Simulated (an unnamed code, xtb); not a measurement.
**Two isomers of C3H11GeN**

Structure X is `C[CH](C)[GeH2][NH2]`, a singlet and structure Y is `C[CH2][Ge@H]([CH3])[NH2]`, a singlet. Both are isolated molecules in the gas phase, relaxed with PBE0-D3(BJ)/def2-SVP; the shapes shown needn't be the lowest conformers.

X (Å):

```xyz
16

C    -0.0269   -0.0255    0.4752
C    -1.0506   -1.1371    0.2723
C    -1.0683   -1.6431   -1.1660
Ge   -0.7059   -2.6281    1.5229
N     0.9330   -3.4317    1.2741
H     0.9976   -0.3905    0.2879
H    -0.0512    0.3792    1.4993
H    -0.2017    0.8148   -0.2182
H    -2.0540   -0.7530    0.5305
H    -1.2559   -0.8225   -1.8794
H    -0.0990   -2.0937   -1.4401
H    -1.8452   -2.4070   -1.3277
H    -0.7159   -2.1079    2.9756
H    -1.7638   -3.7341    1.3258
H     1.7342   -2.8297    1.4433
H     1.0543   -3.8849    0.3725
```

Y (Å):

```yaml
atoms:
  - { symbol: C, position_ang: [1.3203, -1.3586, -1.0530] }
  - { symbol: C, position_ang: [1.1404, -1.5925, 0.4419] }
  - { symbol: C, position_ang: [-0.8205, -2.5355, 2.8288] }
  - { symbol: Ge, position_ang: [-0.7037, -1.9787, 0.9659] }
  - { symbol: N, position_ang: [-1.2550, -3.4163, -0.0555] }
  - { symbol: H, position_ang: [2.3685, -1.1378, -1.3117] }
  - { symbol: H, position_ang: [1.0252, -2.2465, -1.6347] }
  - { symbol: H, position_ang: [0.7122, -0.5115, -1.4103] }
  - { symbol: H, position_ang: [1.7536, -2.4449, 0.7780] }
  - { symbol: H, position_ang: [1.4787, -0.7155, 1.0191] }
  - { symbol: H, position_ang: [-1.5728, -0.7062, 0.7418] }
  - { symbol: H, position_ang: [-1.8607, -2.7503, 3.1155] }
  - { symbol: H, position_ang: [-0.2211, -3.4446, 2.9834] }
  - { symbol: H, position_ang: [-0.4399, -1.7454, 3.4927] }
  - { symbol: H, position_ang: [-2.1489, -3.8047, 0.2362] }
  - { symbol: H, position_ang: [-1.3236, -3.2156, -1.0504] }
```

Quicker runs give these differences E(Y) − E(X): GFN2-xTB +3.3 kcal/mol; HF/STO-3G −9.5 kcal/mol (at GFN2-xTB geometries); r2SCAN-D4/def2-SVP −7.7 kcal/mol (at GFN2-xTB geometries).

**Question.** Estimate E(Y) − E(X) at the level CCSD(T)/def2-SVP + ΔMP2/def2-TZVPP.

**Answer.** Calculated at CCSD(T)/def2-SVP + ΔMP2/def2-TZVPP: E(Y) − E(X) = −8.8 kcal/mol, so structure Y lies lower.

How the difference moves with the method:

| level | geometry | E(Y) − E(X) (kcal/mol) | departure from the last row (kcal/mol) | job, with rough time for the two |
| --- | --- | --- | --- | --- |
| GFN2-xTB | GFN2-xTB | +3.3 | +12.2 | optimisation |
| HF/STO-3G | GFN2-xTB | −9.5 | −0.6 | single point, 0.42 s |
| r2SCAN-D4/def2-SVP | GFN2-xTB | −7.7 | +1.2 | single point, 4.3 s |
| PBE0-D3(BJ)/def2-SVP | PBE0-D3(BJ)/def2-SVP | −7.0 | +1.8 | optimisation, 47 s |
| HF/def2-SVP | PBE0-D3(BJ)/def2-SVP | −7.7 | +1.1 | part of the CCSD(T) run |
| MP2/def2-SVP | PBE0-D3(BJ)/def2-SVP | −6.3 | +2.5 | part of the CCSD(T) run |
| CCSD(T)/def2-SVP | PBE0-D3(BJ)/def2-SVP | −5.8 | +3.1 | single point |
| CCSD(T)/def2-SVP + ΔMP2/def2-TZVPP | PBE0-D3(BJ)/def2-SVP | −8.8 |  | single point, 80 s |

As drawn, Y has 1 C–Ge, 1 C–H in place of 1 C–C, 1 Ge–H.

GFN2-xTB puts the two in the other order. The largest departure from CCSD(T)/def2-SVP + ΔMP2/def2-TZVPP is that of GFN2-xTB, 12.2 kcal/mol. The last row adds to CCSD(T) the change of the MP2 difference between the two basis sets, here −3.1 kcal/mol, a large step that makes the value less sure.

With thermal terms from frequencies at re-optimised GFN2-xTB minima (ideal gas, soft modes damped towards free rotors, one conformer each, 298.15 K, 1 atm): the zero-point term adds +0.3 kcal/mol; ΔH is −8.2 and ΔG −9.1 kcal/mol.

The correlated steps freeze 13 core orbitals; the filled d shell of Ge is correlated, in a basis made for valence electrons. Mirror images aren't counted in ΔG. Run with the unnamed code, xtb 6.7.1; the last row on 4 threads of Arm Neoverse V1 on a shared host.

Wall-clock times with 16 atoms in the input: unnamed code (10 runs), 0.2 to 32 s each. They ran on 4 threads of Arm Neoverse V1. Each time covers all that its run computed. The machines were shared with other jobs. The unnamed code was a development build.
